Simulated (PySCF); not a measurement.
PySCF input file for B(Cl)(Me)(NMe2) (C3H9BClN), SMILES CN(C)B(Cl)C, r2SCAN/def2-TZVP. Coordinates come from a B3LYP-D3(BJ)/def2-SVP optimisation. The values are those of a single conformer.

```python
import numpy as np
from pyscf import gto, scf, dft, lo
from pyscf.data import radii
from pyscf.prop.polarizability import rks as pol

mol = gto.M(
    atom='''
    B     0.43906346    0.33266997    0.00000000
    Cl   -0.58637031    1.81728792   -0.00000000
    C     2.00782938    0.52541808   -0.00000000
    H     2.47048527    0.05511597    0.88519006
    H     2.47048527    0.05511597   -0.88519005
    H     2.28977439    1.58713428    0.00000000
    N    -0.19192417   -0.92036534   -0.00000000
    C    -1.62853845   -1.14070224    0.00000000
    C     0.56126954   -2.16325309   -0.00000000
    H    -1.93469196   -1.71855131    0.89097495
    H    -1.93469195   -1.71855131   -0.89097496
    H    -2.16391423   -0.18547631   -0.00000000
    H     0.31759554   -2.77181701   -0.89021179
    H     0.31759553   -2.77181700    0.89021179
    H     1.64044655   -1.97461693    0.00000000
    ''',
    basis='def2-TZVP',
    charge=0,
    spin=0,
    symmetry=True,
    max_memory=1600,
    verbose=4,
)
mf = dft.RKS(mol, xc='r2scan').density_fit(auxbasis='def2-universal-jkfit')
mf.grids.level = 4
mf.conv_tol = 1e-10
mf.max_cycle = 100
mf.kernel()
mf.analyze()

# [left out here: the lines that compute and print the populations, bond orders and multipoles]
```

Program output:

```
PySCF version 2.14.0

[INPUT] verbose = 4
[INPUT] num. atoms = 15
[INPUT] num. electrons = 56
[INPUT] charge = 0
[INPUT] spin (= nelec alpha-beta = 2S) = 0
[INPUT] symmetry True subgroup None
[INPUT] Mole.unit = angstrom
[INPUT] Symbol           X                Y                Z      unit          X                Y                Z       unit  Magmom
[INPUT]  1 B      0.439063460000   0.332669970000   0.000000000000 AA    0.829709690704   0.628655133167   0.000000000000 Bohr   0.0
[INPUT]  2 Cl    -0.586370310000   1.817287920000   0.000000000000 AA   -1.108079293476   3.434176458281   0.000000000000 Bohr   0.0
[INPUT]  3 C      2.007829380000   0.525418080000   0.000000000000 AA    3.794247633055   0.992896272095   0.000000000000 Bohr   0.0
[INPUT]  4 H      2.470485270000   0.055115970000   0.885190060000 AA    4.668540555072   0.104154088390   1.672766781587 Bohr   0.0
[INPUT]  5 H      2.470485270000   0.055115970000  -0.885190050000 AA    4.668540555072   0.104154088390  -1.672766762690 Bohr   0.0
[INPUT]  6 H      2.289774390000   1.587134280000   0.000000000000 AA    4.327046484143   2.999249112109   0.000000000000 Bohr   0.0
[INPUT]  7 N     -0.191924170000  -0.920365340000   0.000000000000 AA   -0.362684117984  -1.739238427142   0.000000000000 Bohr   0.0
[INPUT]  8 C     -1.628538450000  -1.140702240000   0.000000000000 AA   -3.077491653824  -2.155614823278   0.000000000000 Bohr   0.0
[INPUT]  9 C      0.561269540000  -2.163253090000   0.000000000000 AA    1.060645712661  -4.087955878219   0.000000000000 Bohr   0.0
[INPUT] 10 H     -1.934691960000  -1.718551310000   0.890974950000 AA   -3.656037939798  -3.247591306913   1.683698639348 Bohr   0.0
[INPUT] 11 H     -1.934691950000  -1.718551310000  -0.890974960000 AA   -3.656037920901  -3.247591306913  -1.683698658245 Bohr   0.0
[INPUT] 12 H     -2.163914230000  -0.185476310000   0.000000000000 AA   -4.089205251749  -0.350499428495   0.000000000000 Bohr   0.0
[INPUT] 13 H      0.317595540000  -2.771817010000  -0.890211790000 AA    0.600168588983  -5.237975016311  -1.682256475959 Bohr   0.0
[INPUT] 14 H      0.317595530000  -2.771817000000   0.890211790000 AA    0.600168570086  -5.237974997414   1.682256475959 Bohr   0.0
[INPUT] 15 H      1.640446550000  -1.974616930000   0.000000000000 AA    3.099994701488  -3.731485198629   0.000000000000 Bohr   0.0

nuclear repulsion = 284.289813520257
point group symmetry = Cs
symmetry origin: [ 2.36215760e-09 -1.34980414e-09  0.00000000e+00]
symmetry axis x: [ 1.00000000e+00 -4.47499515e-10  3.41534768e-10]
symmetry axis y: [-4.47499515e-10 -1.00000000e+00 -2.16295699e-10]
symmetry axis z: [ 3.41534768e-10  2.16295720e-10 -1.00000000e+00]
num. orbitals of irrep A' = 163
num. orbitals of irrep A" = 83
number of shells = 104
number of NR pGTOs = 365
number of NR cGTOs = 246
basis = def2-TZVP
ecp = {}


[settings echo left out]
init E= -659.733865765188
HOMO (A") = -0.292841930480813  LUMO (A") = -0.0675889512063179  gap/eV = 6.12945
cycle= 1 E= -659.498105495145  delta_E= 0.236  |g|= 0.484  |ddm|= 2.71
HOMO (A") = -0.171279322001263  LUMO (A") = 0.0438673529371449  gap/eV = 5.85444
cycle= 2 E= -659.465972667624  delta_E= 0.0321  |g|= 0.599  |ddm|= 0.922
HOMO (A") = -0.233007791416732  LUMO (A") = -0.00631739394585118  gap/eV = 6.16856
cycle= 3 E= -659.557744432387  delta_E= -0.0918  |g|= 0.098  |ddm|= 0.537
HOMO (A") = -0.223431765936938  LUMO (A") = -0.0023761099075017  gap/eV = 6.01523
cycle= 4 E= -659.559617313261  delta_E= -0.00187  |g|= 0.0503  |ddm|= 0.103
HOMO (A") = -0.22818947871616  LUMO (A") = -0.00360297359785022  gap/eV = 6.11131
cycle= 5 E= -659.560129391727  delta_E= -0.000512  |g|= 0.0119  |ddm|= 0.0333
HOMO (A") = -0.227516512099607  LUMO (A") = -0.00378192436851421  gap/eV = 6.08813
cycle= 6 E= -659.560159226688  delta_E= -2.98e-05  |g|= 0.00368  |ddm|= 0.0104
HOMO (A") = -0.227667618843629  LUMO (A") = -0.00366716750918883  gap/eV = 6.09536
cycle= 7 E= -659.560162064391  delta_E= -2.84e-06  |g|= 0.00109  |ddm|= 0.00304
HOMO (A") = -0.227727792772132  LUMO (A") = -0.00379234764213621  gap/eV = 6.09359
cycle= 8 E= -659.560162367811  delta_E= -3.03e-07  |g|= 0.000229  |ddm|= 0.00102
HOMO (A") = -0.227720570789772  LUMO (A") = -0.00377181113324809  gap/eV = 6.09396
cycle= 9 E= -659.56016238125  delta_E= -1.34e-08  |g|= 4.9e-05  |ddm|= 0.000288
HOMO (A") = -0.227721484938485  LUMO (A") = -0.00377399563456038  gap/eV = 6.09392
cycle= 10 E= -659.560162381804  delta_E= -5.54e-10  |g|= 1.92e-05  |ddm|= 5.21e-05
HOMO (A") = -0.227722529907881  LUMO (A") = -0.00377500520816021  gap/eV = 6.09392
cycle= 11 E= -659.560162381886  delta_E= -8.23e-11  |g|= 6.16e-06  |ddm|= 1.61e-05
HOMO (A") = -0.227721372484954  LUMO (A") = -0.00377402834761043  gap/eV = 6.09392
Extra cycle  E= -659.560162381882  delta_E= 4.32e-12  |g|= 7.53e-06  |ddm|= 1.17e-05
converged SCF energy = -659.560162381882
**** SCF Summaries ****
Total Energy =                        -659.560162381882151
[...]
pop of  3 H 1s            0.86424
pop of  3 H 2s            0.00347
pop of  3 H 3s            0.00203
pop of  3 H 2px           0.00027
pop of  3 H 2py           0.00016
pop of  3 H 2pz           0.00043
pop of  4 H 1s            0.86424
pop of  4 H 2s            0.00347
pop of  4 H 3s            0.00203
pop of  4 H 2px           0.00027
pop of  4 H 2py           0.00016
pop of  4 H 2pz           0.00043
pop of  5 H 1s            0.85896
pop of  5 H 2s            0.00434
pop of  5 H 3s            0.00220
pop of  5 H 2px           0.00013
pop of  5 H 2py           0.00055
pop of  5 H 2pz           0.00007
pop of  6 N 1s            1.99993
pop of  6 N 2s            1.21069
pop of  6 N 3s            0.00200
pop of  6 N 4s            0.00044
pop of  6 N 5s            0.00001
pop of  6 N 2px           1.14548
pop of  6 N 2py           1.22308
pop of  6 N 2pz           1.55007
pop of  6 N 3px           0.00165
pop of  6 N 3py           0.00135
pop of  6 N 3pz           0.00669
pop of  6 N 4px           0.00022
pop of  6 N 4py           0.00020
pop of  6 N 4pz           0.00025
pop of  6 N 3dxy          0.00075
pop of  6 N 3dyz          0.00035
pop of  6 N 3dz^2         0.00209
pop of  6 N 3dxz          0.00025
pop of  6 N 3dx2-y2       0.00064
pop of  6 N 4dxy          0.00022
pop of  6 N 4dyz          0.00003
pop of  6 N 4dz^2         0.00023
pop of  6 N 4dxz          0.00010
pop of  6 N 4dx2-y2       0.00023
pop of  6 N 4f-3          0.00005
pop of  6 N 4f-2          0.00002
pop of  6 N 4f-1          0.00038
pop of  6 N 4f+0          0.00032
pop of  6 N 4f+1          0.00030
pop of  6 N 4f+2          0.00001
pop of  6 N 4f+3          0.00071
pop of  7 C 1s            1.99991
pop of  7 C 2s            1.03776
pop of  7 C 3s            0.00247
pop of  7 C 4s            0.00099
pop of  7 C 5s            0.00005
pop of  7 C 2px           0.89511
pop of  7 C 2py           1.15002
pop of  7 C 2pz           1.13216
pop of  7 C 3px           0.00440
pop of  7 C 3py           0.00230
pop of  7 C 3pz           0.00234
pop of  7 C 4px           0.00048
pop of  7 C 4py           0.00032
pop of  7 C 4pz           0.00031
pop of  7 C 3dxy          0.00067
pop of  7 C 3dyz          0.00126
pop of  7 C 3dz^2         0.00115
pop of  7 C 3dxz          0.00208
pop of  7 C 3dx2-y2       0.00149
pop of  7 C 4dxy          0.00042
pop of  7 C 4dyz          0.00012
pop of  7 C 4dz^2         0.00013
pop of  7 C 4dxz          0.00005
pop of  7 C 4dx2-y2       0.00014
pop of  7 C 4f-3          0.00003
pop of  7 C 4f-2          0.00007
pop of  7 C 4f-1          0.00106
pop of  7 C 4f+0          0.00001
pop of  7 C 4f+1          0.00026
pop of  7 C 4f+2          0.00001
pop of  7 C 4f+3          0.00066
pop of  8 C 1s            1.99991
pop of  8 C 2s            1.03611
pop of  8 C 3s            0.00241
pop of  8 C 4s            0.00088
pop of  8 C 5s            0.00004
pop of  8 C 2px           1.08271
pop of  8 C 2py           0.95366
pop of  8 C 2pz           1.13610
pop of  8 C 3px           0.00274
pop of  8 C 3py           0.00368
pop of  8 C 3pz           0.00227
pop of  8 C 4px           0.00022
pop of  8 C 4py           0.00046
pop of  8 C 4pz           0.00031
pop of  8 C 3dxy          0.00118
pop of  8 C 3dyz          0.00246
pop of  8 C 3dz^2         0.00116
pop of  8 C 3dxz          0.00095
pop of  8 C 3dx2-y2       0.00087
pop of  8 C 4dxy          0.00010
pop of  8 C 4dyz          0.00013
pop of  8 C 4dz^2         0.00012
pop of  8 C 4dxz          0.00005
pop of  8 C 4dx2-y2       0.00041
pop of  8 C 4f-3          0.00009
pop of  8 C 4f-2          0.00002
pop of  8 C 4f-1          0.00106
pop of  8 C 4f+0          0.00001
pop of  8 C 4f+1          0.00025
pop of  8 C 4f+2          0.00007
pop of  8 C 4f+3          0.00058
pop of  9 H 1s            0.88395
pop of  9 H 2s            0.00400
pop of  9 H 3s            0.00233
pop of  9 H 2px           0.00020
pop of  9 H 2py           0.00025
pop of  9 H 2pz           0.00052
pop of  10 H 1s           0.88395
pop of  10 H 2s           0.00400
pop of  10 H 3s           0.00233
pop of  10 H 2px          0.00020
pop of  10 H 2py          0.00025
pop of  10 H 2pz          0.00052
pop of  11 H 1s           0.85517
pop of  11 H 2s           0.00493
pop of  11 H 3s           0.00253
pop of  11 H 2px          0.00032
pop of  11 H 2py          0.00058
pop of  11 H 2pz          0.00010
pop of  12 H 1s           0.88281
pop of  12 H 2s           0.00403
pop of  12 H 3s           0.00237
pop of  12 H 2px          0.00016
pop of  12 H 2py          0.00029
pop of  12 H 2pz          0.00051
pop of  13 H 1s           0.88281
pop of  13 H 2s           0.00403
pop of  13 H 3s           0.00237
pop of  13 H 2px          0.00016
pop of  13 H 2py          0.00029
pop of  13 H 2pz          0.00051
pop of  14 H 1s           0.86619
pop of  14 H 2s           0.00399
pop of  14 H 3s           0.00229
pop of  14 H 2px          0.00075
pop of  14 H 2py          0.00008
pop of  14 H 2pz          0.00011
 [note: PySCF takes these on meta-Lowdin orbitals]
 ** Mulliken atomic charges  **
charge of    0B =      0.16058
charge of    1Cl =     -0.16121
charge of    2C =     -0.47409
charge of    3H =      0.12940
charge of    4H =      0.12940
charge of    5H =      0.13376
charge of    6N =     -0.14874
charge of    7C =     -0.23823
charge of    8C =     -0.23100
charge of    9H =      0.10876
charge of   10H =      0.10876
charge of   11H =      0.13637
charge of   12H =      0.10983
charge of   13H =      0.10983
charge of   14H =      0.12658
Dipole moment(X, Y, Z, Debye):  0.37416, -2.68687,  0.00000
Mulliken charges [ 0.1481 -0.2292 -0.4502  0.1266  0.1266  0.1304 -0.0456 -0.2619 -0.2465
  0.1083  0.1083  0.1366  0.1113  0.1113  0.1261] spin [0. 0. 0. 0. 0. 0. 0. 0. 0. 0. 0. 0. 0. 0. 0.]
lowdin charges [-1.0091  0.4877 -0.2857  0.1469  0.1469  0.1432  0.1977 -0.2777 -0.2642
  0.1151  0.1151  0.1231  0.1159  0.1159  0.1293] spin [0. 0. 0. 0. 0. 0. 0. 0. 0. 0. 0. 0. 0. 0. 0.]
meta_lowdin charges [ 0.1606 -0.1612 -0.4741  0.1294  0.1294  0.1338 -0.1487 -0.2382 -0.231
  0.1088  0.1088  0.1364  0.1098  0.1098  0.1266] spin [0. 0. 0. 0. 0. 0. 0. 0. 0. 0. 0. 0. 0. 0. 0.]
IAO charges [ 0.2262 -0.1509 -0.5935  0.1579  0.1579  0.1648 -0.2222 -0.3091 -0.3004
  0.137   0.137   0.1646  0.1381  0.1381  0.1545] spin [0. 0. 0. 0. 0. 0. 0. 0. 0. 0. 0. 0. 0. 0. 0.]
bond order B1-Cl2: Mayer 1.171, Wiberg (Lowdin) 1.950
bond order B1-C3: Mayer 1.014, Wiberg (Lowdin) 1.314
bond order Cl2-C3: Mayer -0.032, Wiberg (Lowdin) 0.106
bond order B1-H4: Mayer 0.017, Wiberg (Lowdin) 0.123
bond order C3-H4: Mayer 0.947, Wiberg (Lowdin) 0.857
bond order B1-H5: Mayer 0.017, Wiberg (Lowdin) 0.123
bond order C3-H5: Mayer 0.947, Wiberg (Lowdin) 0.857
bond order B1-H6: Mayer 0.008, Wiberg (Lowdin) 0.118
bond order C3-H6: Mayer 0.965, Wiberg (Lowdin) 0.866
bond order B1-N7: Mayer 1.436, Wiberg (Lowdin) 1.625
bond order Cl2-N7: Mayer 0.011, Wiberg (Lowdin) 0.117
bond order C3-N7: Mayer -0.015, Wiberg (Lowdin) 0.125
bond order B1-C8: Mayer 0.026, Wiberg (Lowdin) 0.231
bond order N7-C8: Mayer 0.919, Wiberg (Lowdin) 1.236
bond order B1-C9: Mayer 0.022, Wiberg (Lowdin) 0.239
bond order N7-C9: Mayer 0.912, Wiberg (Lowdin) 1.231
bond order C8-C9: Mayer 0.006, Wiberg (Lowdin) 0.175
bond order C8-H10: Mayer 0.967, Wiberg (Lowdin) 0.913
bond order C8-H11: Mayer 0.967, Wiberg (Lowdin) 0.913
bond order C8-H12: Mayer 0.968, Wiberg (Lowdin) 0.900
bond order C9-H13: Mayer 0.965, Wiberg (Lowdin) 0.913
bond order C9-H14: Mayer 0.965, Wiberg (Lowdin) 0.913
bond order C9-H15: Mayer 0.975, Wiberg (Lowdin) 0.895
dipole / D [ 0.3742 -2.6869  0.    ] traceless quadrupole (Buckingham) / D A [[ 1.8803  1.3383  0.    ]
 [ 1.3383 -1.0209  0.    ]
 [ 0.      0.     -0.8595]]
ESP charges [ 0.2975 -0.2181 -0.6861  0.1733  0.1733  0.1796  0.1347 -0.5973 -0.3734
  0.1779  0.1779  0.1817  0.125   0.125   0.1289]
Isotropic polarizability 73.0025721823
Polarizability anisotropy 27.0323357324
```

The run converged. The polarizabilities are in bohr³. The anisotropy that PySCF prints uses only the diagonal elements of the tensor; it leaves out the xy element (1.78 bohr³ in these axes) and so lies slightly below the rotation-invariant value.

Cost: around 7 core-minutes (rough).
